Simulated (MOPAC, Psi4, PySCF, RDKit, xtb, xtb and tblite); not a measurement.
Two geometries of SMILES C(=C/S)/S, relaxed at GFN2-xTB with one dihedral held; other torsions can differ between them too.

Structure A

```
8

S     -1.0105    -1.4047     0.0090
C     -0.5593     0.2939    -0.0161
C     -1.1987     1.3060     0.5621
S     -2.6718     1.2378     1.5103
H     -2.3290    -1.2080     0.1013
H      0.3735     0.4584    -0.5306
H     -0.8459     2.3173     0.4393
H     -2.5717    -0.0517     1.8451
```

Structure B

```
8

S      1.0146    -1.3939     0.1025
C      0.5647     0.3258    -0.0377
C      0.2998     0.9290    -1.1911
S      0.3439     0.2142    -2.7757
H      2.3106    -1.1744     0.3341
H      0.5019     0.8530     0.9004
H      0.0136     1.9695    -1.2156
H      0.7064    -0.9962    -2.3385
```

### Question
Which is lower in energy at the level DF-MP2 (frozen core)/cc-pVTZ // GFN2-xTB run with Psi4, and by how much?

### Answer
A is lower, by 2.47 kJ/mol (dihedral H5–S1–C2–C3: 30° in A, 105° in B).

E(B) − E(A) in kJ/mol at the other levels, on the same two geometries: GFN2-xTB (xtb and tblite) 4.76; MMFF94 // GFN2-xTB (RDKit) 5.81; PBE0/def2-TZVP // GFN2-xTB (Psi4) 1.13; PBE0-D3(BJ)/def2-TZVP // GFN2-xTB (Psi4) 1.44; PBE/def2-TZVP // GFN2-xTB (Psi4) 2.33; PBE-D3(BJ)/def2-TZVP // GFN2-xTB (Psi4) 2.73; wB97X-D/def2-TZVP // GFN2-xTB (Psi4) 1.74; HF/cc-pVTZ // GFN2-xTB (Psi4) -0.53; UFF // GFN2-xTB (RDKit) -23.78; AM1, restricted, heats of formation // GFN2-xTB (MOPAC) 1.94; PM7, restricted, heats of formation // GFN2-xTB (MOPAC) -0.37; GFN1-xTB // GFN2-xTB (xtb) 4.54; restricted B3LYP/6-31G*, spherical d // GFN2-xTB (PySCF) -0.39; restricted B3LYP/6-311+G**, spherical d, density fitting // GFN2-xTB (PySCF) -0.26; restricted Hartree-Fock/6-31G*, spherical d // GFN2-xTB (PySCF) -2.75; restricted LDA (SVWN5)/6-31G*, spherical d // GFN2-xTB (PySCF) -0.28.
